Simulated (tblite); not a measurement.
Species: C₆H₁₃BGaN.
Atom-mapped SMILES: `[CH2:1]=[C:2]1[CH2:3][Ga@H-:4]([NH3+:5])[C:6](=[CH2:7])[B:8]1[CH3:9]` (hydrogens: H10, H11 on C1; H12, H13 on C3; H14 on Ga4; H15, H16, H17 on N5; H18, H19 on C7; H20, H21, H22 on C9)
Bond orders are those of one Lewis drawing.

Computed with GFN2-xTB (tblite), gas phase: L-BFGS steps from a force-field or distance-geometry start until the largest atomic force falls under 0.01 eV/Å.

Step 52: E = -672.0005 eV
```
atom  x, y, z in Å  |  force x, y, z in eV/Å
C1      2.5283   -1.1758    0.2492   -0.011   0.000  -0.007
C2      1.2788   -0.7182    0.3734    0.000   0.009   0.009
C3      0.2045   -1.6844    0.8780    0.025  -0.003  -0.006
Ga4    -1.4875   -0.5525    0.9741   -0.006   0.005  -0.012
N5     -2.6987   -1.2865   -0.7757   -0.007  -0.002   0.003
C6     -0.6336    1.1063    0.1810    0.021   0.021  -0.006
C7     -1.2184    2.2346   -0.2387    0.007   0.013  -0.003
B8      0.8897    0.7710    0.0362    0.002   0.005   0.013
C9      1.9798    1.8342   -0.3906   -0.013  -0.004   0.010
H10     3.3357   -0.5535   -0.1028   -0.021  -0.005  -0.008
H11     2.7994   -2.1962    0.4883   -0.003   0.009  -0.002
H12     0.5541   -2.1417    1.8116   -0.001  -0.010  -0.002
H13     0.1243   -2.5161    0.1628   -0.002  -0.021   0.013
H14    -2.7723   -0.6646    1.9027    0.004  -0.001   0.002
H15    -2.1629   -1.3480   -1.6381    0.011   0.002   0.009
H16    -3.0948   -2.2021   -0.5754   -0.004  -0.009  -0.007
H17    -3.4677   -0.6375   -0.9252   -0.004   0.009   0.000
H18    -0.6721    3.0188   -0.7548    0.001   0.002  -0.014
H19    -2.2730    2.4448   -0.0882    0.004  -0.022   0.006
H20     1.6464    2.8626   -0.2720   -0.003  -0.001  -0.014
H21     2.2125    1.6941   -1.4478    0.010   0.009   0.022
H22     2.9173    1.7303    0.1513   -0.011  -0.007  -0.006
```

Step 53: E = -672.0007 eV
```
atom  x, y, z in Å  |  force x, y, z in eV/Å
C1      2.5275   -1.1773    0.2450   -0.008   0.002   0.001
C2      1.2791   -0.7175    0.3740   -0.001  -0.005   0.000
C3      0.2050   -1.6839    0.8800    0.028  -0.001  -0.009
Ga4    -1.4874   -0.5522    0.9764    0.003   0.005  -0.018
N5     -2.6973   -1.2842   -0.7751   -0.013  -0.005  -0.005
C6     -0.6333    1.1063    0.1827    0.019   0.024  -0.011
C7     -1.2198    2.2326   -0.2399    0.004   0.015  -0.007
B8      0.8899    0.7718    0.0365    0.006  -0.011   0.034
C9      1.9805    1.8349   -0.3885   -0.014  -0.001   0.009
H10     3.3357   -0.5561   -0.1081   -0.030  -0.008  -0.007
H11     2.7977   -2.1984    0.4837   -0.006   0.019  -0.006
H12     0.5546   -2.1407    1.8140   -0.001  -0.007  -0.009
H13     0.1242   -2.5161    0.1649    0.001  -0.014   0.020
H14    -2.7731   -0.6654    1.9023    0.000  -0.001   0.007
H15    -2.1612   -1.3461   -1.6375    0.010   0.003   0.015
H16    -3.0937   -2.1998   -0.5749   -0.002  -0.004  -0.007
H17    -3.4666   -0.6356   -0.9261    0.002   0.006   0.003
H18    -0.6755    3.0167   -0.7582    0.006   0.001  -0.015
H19    -2.2748    2.4413   -0.0904    0.001  -0.022   0.011
H20     1.6449    2.8628   -0.2740   -0.003   0.007  -0.014
H21     2.2168    1.6920   -1.4442    0.012   0.009   0.012
H22     2.9165    1.7342    0.1565   -0.013  -0.011  -0.002
```

Step 54: E = -672.0010 eV
```
atom  x, y, z in Å  |  force x, y, z in eV/Å
C1      2.5263   -1.1792    0.2392   -0.004   0.003   0.013
C2      1.2796   -0.7167    0.3748   -0.004  -0.024  -0.010
C3      0.2061   -1.6832    0.8827    0.017   0.000  -0.009
Ga4    -1.4872   -0.5516    0.9794    0.015   0.005  -0.024
N5     -2.6956   -1.2810   -0.7744   -0.019  -0.007  -0.014
C6     -0.6325    1.1069    0.1850    0.012   0.020  -0.014
C7     -1.2216    2.2302   -0.2416    0.001   0.014  -0.012
B8      0.8903    0.7729    0.0376    0.009  -0.026   0.053
C9      1.9811    1.8357   -0.3853   -0.012   0.005   0.004
H10     3.3350   -0.5597   -0.1158   -0.034  -0.007  -0.009
H11     2.7953   -2.2012    0.4769   -0.008   0.025  -0.011
H12     0.5554   -2.1396    1.8174    0.002  -0.001  -0.016
H13     0.1241   -2.5163    0.1684    0.006  -0.006   0.026
H14    -2.7747   -0.6668    1.9016   -0.003   0.001   0.012
H15    -2.1586   -1.3434   -1.6363    0.008   0.003   0.020
H16    -3.0922   -2.1968   -0.5744    0.000   0.001  -0.008
H17    -3.4651   -0.6327   -0.9271    0.007   0.002   0.007
H18    -0.6801    3.0136   -0.7636    0.010   0.002  -0.016
H19    -2.2771    2.4361   -0.0932   -0.002  -0.018   0.015
H20     1.6427    2.8632   -0.2770   -0.003   0.016  -0.011
H21     2.2233    1.6893   -1.4388    0.013   0.006  -0.002
H22     2.9150    1.7395    0.1639   -0.013  -0.015   0.005
```

Problem. Estimate the geometry and energy of step 55. (The exact step hangs on the optimiser's Hessian estimate; all steps are aligned on step 54, rigid shifts and turns removed.)

Solution. E = -672.0014 eV, largest force 0.074 eV/Å
```
atom  x, y, z in Å  |  force x, y, z in eV/Å
C1      2.5243   -1.1821    0.2304    0.000   0.006   0.025
C2      1.2802   -0.7158    0.3758   -0.007  -0.040  -0.021
C3      0.2081   -1.6823    0.8868   -0.009   0.000  -0.006
Ga4    -1.4866   -0.5505    0.9833    0.028   0.004  -0.026
N5     -2.6930   -1.2762   -0.7734   -0.021  -0.010  -0.020
C6     -0.6310    1.1081    0.1883    0.000   0.011  -0.013
C7     -1.2243    2.2268   -0.2445   -0.001   0.006  -0.016
B8      0.8911    0.7743    0.0404    0.012  -0.033   0.065
C9      1.9819    1.8371   -0.3803   -0.004   0.012  -0.003
H10     3.3332   -0.5651   -0.1279   -0.031   0.001  -0.013
H11     2.7916   -2.2049    0.4665   -0.008   0.023  -0.015
H12     0.5567   -2.1380    1.8222    0.007   0.008  -0.021
H13     0.1239   -2.5169    0.1741    0.012   0.001   0.028
H14    -2.7773   -0.6690    1.9006   -0.003   0.003   0.015
H15    -2.1546   -1.3393   -1.6346    0.007   0.003   0.022
H16    -3.0897   -2.1920   -0.5735    0.000   0.005  -0.009
H17    -3.4623   -0.6280   -0.9283    0.012  -0.002   0.010
H18    -0.6868    3.0088   -0.7724    0.012   0.005  -0.016
H19    -2.2808    2.4281   -0.0971   -0.004  -0.010   0.017
H20     1.6392    2.8640   -0.2819   -0.001   0.022  -0.005
H21     2.2334    1.6850   -1.4306    0.011   0.002  -0.014
H22     2.9125    1.7473    0.1753   -0.014  -0.016   0.016
```

The energy changes by -0.0004 eV. The first-order estimate −F·Δx gives -0.0005 eV and the mean of the old and new forces, exact on a quadratic surface, -0.0004 eV. The step makes an angle of 83° with the force vector and moves no atom by more than 0.014 Å.

What follows is the cost of the whole relaxation. The run took 2.3 s on one thread, Arm Neoverse V1 (aarch64), shared host.
